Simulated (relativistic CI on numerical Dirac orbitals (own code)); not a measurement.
# Np⁶⁹⁺: q coefficients

Computed by Dirac-Coulomb-Breit CI, orbitals from a KLI potential per configuration, derivatives by finite differences, unscaled Slater integrals, QED left out (own radial code, finite nucleus).

Configuration list (outside the closed core [Ne]): 3s2 3p6 3d6, 3s2 3p5 3d7, 3s2 3p4 3d8, 3s 3p6 3d7, 3p6 3d8, 3s 3p5 3d8, 3s2 3p6 3d5 4s, 3s2 3p6 3d5 4p. Levels of other configurations are missing.

With x = (α/α₀)² − 1 an excitation energy changes as ω = ω₀ + qx; K = 2q/ω₀ is the relative enhancement. Terms are leading LS components, so labels can repeat.

Lowest level 3s2 3p6 3d6 3F_4.

```tsv
Level	ω₀ (cm⁻¹)	q (cm⁻¹)	K
3s2 3p6 3d6 3P_2	93786	18860	0.402
3s2 3p6 3d6 3P_0	317267	57720	0.364
3s2 3p6 3d6 5D_4	1597966	1.715e+06	2.15
3s2 3p6 3d6 5D_3	1598026	1.736e+06	2.17
3s2 3p6 3d6 5D_1	1655258	1.747e+06	2.11
3s2 3p6 3d6 3H_6	1672959	1.681e+06	2.01
3s2 3p6 3d6 3G_5	1678720	1.696e+06	2.02
3s2 3p6 3d6 3F_2	1766096	1.726e+06	1.95
3s2 3p6 3d6 3D_3	1782264	1.72e+06	1.93
3s2 3p6 3d6 3P_0	1875099	1.72e+06	1.83
3s2 3p6 3d6 1G_4	1939305	1.727e+06	1.78
3s2 3p6 3d6 3P_1	1958974	1.756e+06	1.79
3s2 3p6 3d6 3F_3	1962369	1.731e+06	1.76
3s2 3p6 3d6 1D_2	1963870	1.753e+06	1.79
3s2 3p6 3d6 5D_2	3246829	3.465e+06	2.13
3s2 3p6 3d6 5D_0	3274573	3.465e+06	2.12
3s2 3p6 3d6 3H_4	3298492	3.436e+06	2.08
3s2 3p6 3d6 5D_3	3334573	3.443e+06	2.07
3s2 3p6 3d6 3H_5	3342499	3.423e+06	2.05
3s2 3p6 3d6 1I_6	3368924	3.401e+06	2.02
3s2 3p6 3d6 3F_3	3428695	3.448e+06	2.01
3s2 3p6 3d6 3D_1	3444145	3.447e+06	2
3s2 3p6 3d6 1G_4	3457601	3.421e+06	1.98
```

At this charge energies of transitions that change n are usually good to better than 1 %, and those within a shell (Δn = 0) to a few per cent.
